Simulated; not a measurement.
Charge is removed step by step from the 5f5/2 level of the americium ion Am3+, starting from [Rn] 5f(5/2: 6, 7/2: 0). Calculated with a radial shooting solver on a logarithmic mesh with Libxc functionals: Dirac Kohn-Sham, LDA (Slater exchange, Perdew-Wang correlation), spin-unpolarised, spherical densities, finite nucleus; Fermi nuclear charge, rms radius 5.9048 fm.

removed (e)  E - E(0) (eV)  eigenvalue (eV)  E minus straight line (eV)
0                    0.000          -29.927                       0.000
0.25                 7.936          -33.581                      -1.411
0.5                 16.798          -37.329                      -1.896
0.75                26.608          -41.166                      -1.433
1                   37.388          -45.087                       0.000

Removing the whole electron costs 37.388 eV by Delta-SCF, against 29.927 eV from minus the eigenvalue at the starting occupation. Slater's transition state (half an electron removed) gives 37.329 eV. Integrating minus the eigenvalue over the occupation (Janak's theorem) gives 37.388 eV. The mean slope of the eigenvalue, de/dn, is 15.2 eV per electron. Ionisation energy of Am3+ in the NIST Atomic Spectra Database: 36.8 eV (semi-empirical).

Beside tabulated values, note that spin-unpolarised runs miss the spin-polarisation part of the exchange energy of open shells.

Timing: 5 timed runs behind this took 0.18 to 0.22 s of wall time each (median 0.22 s), on one thread (processor not recorded).
